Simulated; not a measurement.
All-electron atom: Ne in [He] 2s2 2p5 3s1 (not the ground configuration). Calculated with a radial shooting solver on a logarithmic mesh with Libxc functionals: scalar-relativistic Kohn-Sham, PW91, spin-polarised, spherical densities, point nucleus; open shells are filled with parallel spins first.

Local quantities along the radius. ELF = 1/(1 + alpha^2) is the electron localisation function; alpha = (tau - tau_W)/tau_unif compares the Pauli kinetic energy density with that of the uniform gas (summed over spins). tau is taken from the large components.

| r (bohr) | ELF | alpha |
|---|---|---|
| 0.01215 | 1.000 | 0.006035 |
| 0.0137 | 1.000 | 0.006289 |
| 0.01558 | 1.000 | 0.006612 |
| 0.0177 | 1.000 | 0.007003 |
| 0.02012 | 1.000 | 0.007479 |
| 0.02287 | 1.000 | 0.008062 |
| 0.02578 | 1.000 | 0.008733 |
| 0.0293 | 1.000 | 0.009623 |
| 0.03331 | 1.000 | 0.01075 |
| 0.03785 | 1.000 | 0.01220 |
| 0.04268 | 1.000 | 0.01395 |
| 0.04851 | 1.000 | 0.01642 |
| 0.05513 | 1.000 | 0.01978 |
| 0.06266 | 0.999 | 0.02444 |
| 0.07122 | 0.999 | 0.03110 |
| 0.0803 | 0.998 | 0.04016 |
| 0.09126 | 0.997 | 0.05467 |
| 0.1037 | 0.994 | 0.07748 |
| 0.1179 | 0.987 | 0.1147 |
| 0.134 | 0.969 | 0.1776 |
| 0.1511 | 0.928 | 0.2785 |
| 0.1717 | 0.822 | 0.4653 |
| 0.1951 | 0.617 | 0.7880 |
| 0.2218 | 0.374 | 1.295 |
| 0.2521 | 0.213 | 1.919 |
| 0.2842 | 0.155 | 2.336 |
| 0.323 | 0.163 | 2.263 |
| 0.3671 | 0.246 | 1.750 |
| 0.4173 | 0.411 | 1.197 |
| 0.4742 | 0.600 | 0.8165 |
| 0.5347 | 0.730 | 0.6082 |
| 0.6077 | 0.808 | 0.4870 |
| 0.6907 | 0.846 | 0.4265 |
| 0.785 | 0.860 | 0.4039 |
| 0.8922 | 0.856 | 0.4104 |
| 1.006 | 0.836 | 0.4434 |
| 1.143 | 0.789 | 0.5177 |
| 1.299 | 0.697 | 0.6601 |
| 1.477 | 0.531 | 0.9393 |
| 1.679 | 0.305 | 1.508 |
| 1.893 | 0.140 | 2.474 |
| 2.151 | 0.072 | 3.581 |
| 2.445 | 0.084 | 3.293 |
| 2.779 | 0.240 | 1.777 |
| 3.133 | 0.651 | 0.7319 |
| 3.561 | 0.941 | 0.2497 |
| 4.047 | 0.993 | 0.08230 |
| 4.6 | 0.999 | 0.02710 |
| 5.228 | 1.000 | 0.008896 |
| 5.894 | 1.000 | 0.003066 |
| 6.699 | 1.000 | 0.0009318 |
| 7.614 | 1.000 | 0.0002560 |
| 8.653 | 1.000 | 0.00006026 |
| 9.835 | 1.000 | 0.00001180 |
| 11.09 | 1.000 | 2.349e-06 |
| 12.6 | 1.000 | 4.009e-07 |
| 14.32 | 1.000 | 5.732e-08 |

On this mesh the ELF has minima near r = 0.28, 2.2 bohr, which separate the shells, and maxima near 0.79 (0.86).

Self-consistent cycle (total energy in hartree, residual of the potential): 1: -128.353629, 1e+00; 2: -128.422600, 7e-01; 3: -128.471725, 8e-02; 4: -128.472398, 1e-02; 5: -128.472446, 1e-02; 6: -128.472481, 3e-04; 7: -128.472481, 3e-04; 8: -128.472481, 1e-04; 9: -128.472481, 3e-06; 10: -128.472481, 4e-07; 11: -128.472481, 2e-07; 12: -128.472481, 3e-08; 13: -128.472481, 3e-09; 14: -128.472481, 2e-09.

Time and hardware: the run behind this took 0.11 s of wall time on one thread of Intel Xeon Platinum 8488C. The host was shared with other jobs.
